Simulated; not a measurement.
Program: an electronic-structure code.

Input file:

```yaml
crystal:
  periodic: [false, false, false]
  atoms:
    - { symbol: Al, position_ang: [-0.064378, 0.186232, 0.296219] }
    - { symbol: Cl, position_ang: [0.23415, 1.477393, 1.93521] }
    - { symbol: Cl, position_ang: [1.573862, -0.268589, -0.966318] }
    - { symbol: Cl, position_ang: [-2.015681, -0.06828, -0.469578] }
    - { symbol: Si, position_ang: [0.176133, -2.871776, 1.054249] }
    - { symbol: H, position_ang: [-0.226467, -3.034283, -0.37495] }
    - { symbol: H, position_ang: [1.611749, -3.214314, 1.300665] }
    - { symbol: H, position_ang: [-0.753456, -3.592192, 1.984222] }
    - { symbol: H, position_ang: [0.027488, -1.395191, 1.456282] }
basis:
  gaussian: { orbitals: def2-SVP }
hamiltonian:
  xc: pbe
neb:
  order_check: false
  images: 5
  f_tol: 0.05
  max_iterations: 8
  max_displacement: 0.5
  optimiser: fire
  final_atoms:
    - { symbol: Al, position_ang: [0.12337199, -0.75141891, -0.00378588] }
    - { symbol: Cl, position_ang: [0.31035611, 0.53085193, 2.26249415] }
    - { symbol: Cl, position_ang: [1.57600529, 0.18555232, -1.23742261] }
    - { symbol: Cl, position_ang: [-1.85999971, 0.17689775, -0.13105426] }
    - { symbol: Si, position_ang: [0.29314587, -3.05388897, 0.77228279] }
    - { symbol: H, position_ang: [0.01938848, -4.04457024, -0.33022839] }
    - { symbol: H, position_ang: [1.67369385, -3.32134426, 1.31430641] }
    - { symbol: H, position_ang: [-0.70100018, -3.29681884, 1.8794429] }
    - { symbol: H, position_ang: [-0.87156169, 0.79373923, 1.68996587] }
  initial_path: idpp
  relax_end_points: true
```

Command:

```bash
$ dft run input.yaml --threads 4 --pin off --max-ram 5120MiB --backend cpu --events-out ev --progress --plain --runs-dir out
```

**Question.** What does the program answer?

**Answer.** The input was rejected before any iteration.

```
Error: invalid value for `basis.gaussian`: such a run doesn't read neb.relax_end_points; remove what it names
```

The PBE/def2-SVP path search behind this (9 atoms in its input) lasted 0.02 s of wall time on 4 threads of Arm Neoverse V2. The host was shared with other jobs. The program was a development build.
